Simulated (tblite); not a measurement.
Species: C7H7FOSi.
Atom-mapped SMILES: `[O:1]=[C:2]([F:3])[c:4]1[cH:5][cH:6][cH:7][c:8]([SiH3:9])[cH:10]1` (hydrogens: H11 on C5; H12 on C6; H13 on C7; H14, H15, H16 on Si9; H17 on C10)

Computed with GFN2-xTB (tblite), gas phase: L-BFGS steps from a force-field or distance-geometry start until the largest atomic force falls under 0.01 eV/Å.

Geometry at step 8:
```
atom  x, y, z in Å
O1     -2.2436   -2.3678    1.1506
C2     -2.3940   -1.2990    0.6539
F3     -3.6708   -0.8428    0.4595
C4     -1.3783   -0.3516    0.1960
C5     -1.6799    0.8842   -0.3835
C6     -0.6454    1.7113   -0.7846
C7      0.6702    1.3086   -0.6129
C8      0.9936    0.0806   -0.0452
Si9     2.7711   -0.5132    0.1848
C10    -0.0481   -0.7370    0.3579
H11    -2.7108    1.1819   -0.5095
H12    -0.8541    2.6722   -1.2358
H13     1.4731    1.9575   -0.9296
H14     3.6421    0.3056   -0.6615
H15     2.8142   -1.9073   -0.2620
H16     3.1028   -0.3733    1.6051
H17     0.1509   -1.6979    0.8069
```

Problem. What forces act on the atoms?

Solution. 
| atom | Fx (eV/Å) | Fy (eV/Å) | Fz (eV/Å) |
| --- | --- | --- | --- |
| O1 | -0.053 | 0.205 | -0.093 |
| C2 | 0.014 | -0.105 | 0.048 |
| F3 | 0.010 | 0.038 | -0.018 |
| C4 | -0.034 | 0.007 | 0.003 |
| C5 | -0.010 | -0.039 | 0.036 |
| C6 | -0.020 | -0.052 | 0.029 |
| C7 | 0.020 | 0.031 | -0.030 |
| C8 | -0.011 | -0.013 | -0.007 |
| Si9 | 0.054 | -0.009 | -0.054 |
| C10 | -0.053 | -0.015 | 0.006 |
| H11 | 0.033 | -0.001 | -0.009 |
| H12 | -0.047 | -0.072 | 0.041 |
| H13 | -0.008 | 0.058 | -0.031 |
| H14 | 0.006 | 0.013 | 0.055 |
| H15 | 0.042 | 0.017 | 0.065 |
| H16 | 0.044 | -0.026 | -0.053 |
| H17 | 0.012 | -0.038 | 0.011 |

The largest, 0.23 eV/Å, acts on O1; the rms over all components is 0.048 eV/Å. The forces sum to zero within rounding, as they must for an isolated molecule in no field.

Problem. Give the force on O1 in Eh/bohr and in nN.

Solution. 0.231 eV/Å ÷ 51.422 = 0.00450 Eh/bohr, and 0.231 eV/Å × 1.602 = 0.37 nN.

Problem. How far is this geometry from the end of the optimisation?

Solution. 0.011 eV above it, and 0.041 Å rms away after alignment. The bonds farthest from their final lengths, with half the difference of the two atoms' forces along the bond (positive lengthens):

```tsv
bond	now (Å)	final (Å)	force along bond (eV/Å)
C8–Si9	1.888	1.893	+0.03
O1=C2	1.188	1.185	-0.17
C8–C10	1.384	1.387	+0.02
C5–C6	1.384	1.381	-0.01
Si9–H15	1.465	1.462	-0.03
C4–C5	1.398	1.396	-0.03
```

The angle farthest from its final value is H15–Si9–H16, 112.3° against 110.7°.

What follows is the cost of the whole relaxation. Time: 0.29 s. Hardware: one thread of an Intel Xeon Platinum 8488C, on a shared host.
